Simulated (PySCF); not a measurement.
# A single-point calculation

Tl(CH3)2(OH) (singlet). PySCF 2.14.0, RKS CAM-B3LYP, Tl def2-SVP with ECP60, C def2-SVP, H def2-SVP, O def2-SVP; non-relativistic Hamiltonian with scalar-relativistic core potentials where named; density fitting; no spin-orbit coupling. Purpose: singlet excitations, Tamm-Dancoff CAM-B3LYP.

```python
mol = gto.M(atom='''
Tl     0.02613     0.10297     0.04693
C      2.16041    -0.50148     0.05655
H      2.48266    -0.60993    -0.99634
H      2.76085     0.28051     0.55660
H      2.25524    -1.46610     0.58760
C     -1.50276     1.69229    -0.00704
H     -1.92443     1.69893    -1.02933
H     -2.28322     1.39990     0.71838
H     -1.07403     2.67933     0.24156
O     -1.24341    -1.63645     0.11070
H     -0.68528    -2.43838     0.10437''',
    basis={'Tl': 'def2-SVP', 'C': 'def2-SVP', 'H': 'def2-SVP', 'O': 'def2-SVP'},
    ecp={'Tl': 'def2-SVP'},
    charge=0, spin=0)
mf = dft.RKS(mol, xc='CAMB3LYP')
mf.grids.atom_grid = (50, 194)
mf = mf.density_fit()  # fitting sets: Tl def2-universal-JKFIT, C def2-universal-JKFIT, H def2-universal-JKFIT, O def2-universal-JKFIT
mf.conv_tol = 1e-08; mf.max_cycle = 55
mf.kernel(dm0)  # dm0: converged density of the relaxed state
td = mf.TDA(); td.nstates = 8; td.kernel()
```

Run from Python with OMP_NUM_THREADS=2; the lines above give its settings. Where DIIS fails, smearing, a level shift and second-order steps follow.
It took 93 s on 2 threads of Arm Neoverse V1, on a shared host, from an already converged density.

(1) Where do the frontier levels lie, over both spins?

(2) What are the Mulliken charges and spins?

(3) Which singlet excitations follow (Tamm-Dancoff, 8 states)?

The geometry was relaxed with PBE (Tl def2-SVP with ECP60, C def2-SVP, H def2-SVP, O def2-SVP).

Results:

(1) HOMO -8.27 eV, LUMO 0.10 eV. 

(2) 
```tsv
atom	charge (e)	spin (e)
Tl1	0.413	0.000
C2	-0.226	0.000
H3	0.062	0.000
H4	0.058	0.000
H5	0.061	0.000
C6	-0.212	0.000
H7	0.062	0.000
H8	0.073	0.000
H9	0.052	0.000
O10	-0.500	0.000
H11	0.157	0.000
```

(3) 
| state | eV | oscillator strength |
| --- | --- | --- |
| 1 | 4.93 | 0.0038 |
| 2 | 5.28 | 0.0038 |
| 3 | 5.48 | 0.0188 |
| 4 | 5.50 | 0.0035 |
| 5 | 6.42 | 0.0684 |
| 6 | 6.80 | 0.0046 |
| 7 | 7.12 | 0.6644 |
| 8 | 7.13 | 0.3586 |
